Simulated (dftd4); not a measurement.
C2H4I, charge +1, singlet, at a GFN2-xTB geometry (a state made from the parent by changing its charge); dftd4 4.2.0 with D4 for hf.

dftd4 was given this input:
```
$ dftd4 mol.xyz --func hf --charge 1 --json dftd4.json --noedisp

# file mol.xyz
7

C     -2.42900369     0.24866620     0.38758875
C     -1.14988099     0.83954199     0.18224181
I      0.58482485    -0.16816691    -0.09313251
H     -2.87247593     0.65057255     1.31520697
H     -3.13960746     0.64769703    -0.35705114
H     -2.44692986    -0.83977085     0.39232395
H     -1.06339554     1.92509834     0.16655971
```

Output, abridged:

```
                    ____  _____ _____     ____  _  _
      -------------|  _ \|  ___|_   _|---|  _ \| || |------------
     |             | | | | |_    | | ___ | | | | || |_           |
     |             | |_| |  _|   | ||___|| |_| |__   _|          |
     |             |____/|_|     |_|     |____/   |_|            |
     |             ===================================           |
     |            E. Caldeweyher, S. Ehlert & S. Grimme          |
     |          Mulliken Center for Theoretical Chemistry        |
     |                    University of Bonn                     |
      -----------------------------------------------------------

Rational (Becke-Johnson) damping: hf-D4-ATM
---------------------
  s6         1.0000
  s8         1.6168
  s9         1.0000
  a1         0.4496
  a2         3.3574
 alp        16.0000
--------------------

Dispersion energy:      -1.4324560153769E-02 Eh

[Info] JSON dump of results written to 'dftd4.json'
```
